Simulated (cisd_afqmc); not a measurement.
Input (AFQMC/CISD/cc-pV(T+d)Z; cisd_afqmc is a phaseless AFQMC code with CISD trial states that reads the integrals written by the unnamed code): A basis named .json is the Basis Set Exchange file of that set.

Unnamed-code input:
```python
import cisd_afqmc

open("ham.yaml", "w").write("""\
crystal:
  periodic: [false, false, false]
  atoms:
    - {symbol: P, position_ang: [0.03660385, 0.78850000, 0.50867692]}
    - {symbol: H, position_ang: [0.24680385, -0.11820000, -0.65672308]}
    - {symbol: H, position_ang: [0.48910385, -0.15940000, 1.46887692]}
    - {symbol: H, position_ang: [-1.33379615, 0.44130000, 0.67227692]}
    - {symbol: O, position_ang: [0.00610385, -1.49890000, -1.13932308]}
basis:
  gaussian:
    orbitals: cc-pV_T+d_Z.json
magnetization: {spin_polarized: true, initial_magnetization: 2}
correlation: {method: ccsd, electrons: outside_noble_gas, hamiltonian_folder: ham}
""")
rep = cisd_afqmc.dft("ham.yaml")
e_ccsd = rep["correlation"]["coupled_cluster"]["energy"]["hartree"]
out = cisd_afqmc.run("ham", e_ccsd, trial="CISD", walkers=1000, populations=1, threads=12, dt=0.005, steps=40, early=24, settle=10, least=100,
    cut=5e-5, rank_cut=2e-4, target=0.0004, seconds=1000, seed=4, memory=62639, gpu=True)
```

Output:

```
orbitals 105, occupied [8, 6], factors 530 of 643, rank of the doubles 484 of 1370
E(HF) = -417.271318
E(CCSD) on the cut factors = -417.646963, shift to the whole factors -0.000013
Energy of the trial state on the determinant = -417.646953
  tau behind 7.2 of longer steps, mean of the populations' last blocks
   2.0  -417.65937
   4.0  -417.66067
   6.0  -417.66090
   8.0  -417.66086
  10.0  -417.66033
  12.0  -417.65966
  14.0  -417.66063
  16.0  -417.66120
  18.0  -417.66201
  20.0  -417.66084
  22.0  -417.66015
blocks 100 (0 outliers left out), error by blocks joined: 1: 0.00015, 2: 0.00017, 4: 0.00020, 8: 0.00024
E(AFQMC/CISD) = -417.66073 +/- 0.00024
```

The determinant is spin-contaminated: <S^2> is 2.04, 0.04 over the pure value.
